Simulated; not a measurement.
Question: The table gives one normalised radial function P(r) = r R(r) of Md40+ in [Kr] 4d10 4f14 5s1 (r in bohr). Calculated with a radial shooting solver on a logarithmic mesh with Libxc functionals: non-relativistic Kohn-Sham, LDA (Slater exchange, Perdew-Wang correlation), spin-unpolarised, spherical densities, point nucleus; relativity is left out, which matters for an element this heavy.

r	P
0.0004969	0.0000
0.0006419	0.0000
0.0008358	0.0000
0.00108	0.0000
0.001406	0.0000
0.001816	0.0000
0.002346	0.0000
0.003055	0.0000
0.003946	0.0000
0.005138	0.0000
0.006637	0.0001
0.008642	0.0003
0.01116	0.0008
0.01442	0.0022
0.01878	0.0056
0.02426	0.0138
0.03158	0.0335
0.0408	0.0755
0.0527	0.1614
0.06862	0.3289
0.08864	0.6031
0.1154	1.0138
0.1491	1.4825
0.1926	1.8740
0.2508	1.9910
0.324	1.7162
0.4218	1.1382
0.5449	0.5574
0.7096	0.1740
0.9166	0.0325
1.184	0.0030
1.542	0.0001

Which n and l does it have? It may be an empty orbital.

Answer: n = 4, l = 3: the number of nodes gives n - l - 1 = 0, the rise at small r (about r^(l+1)) gives l, and the extent must fit the shell. The curve is that of 4f. 4f: eigenvalue -1944.0 eV, 0 radial nodes, <r> = 0.284 bohr, 90 % of the charge inside 0.430 bohr.

The calculation behind this took 0.08 s of wall time on one thread (processor not recorded).
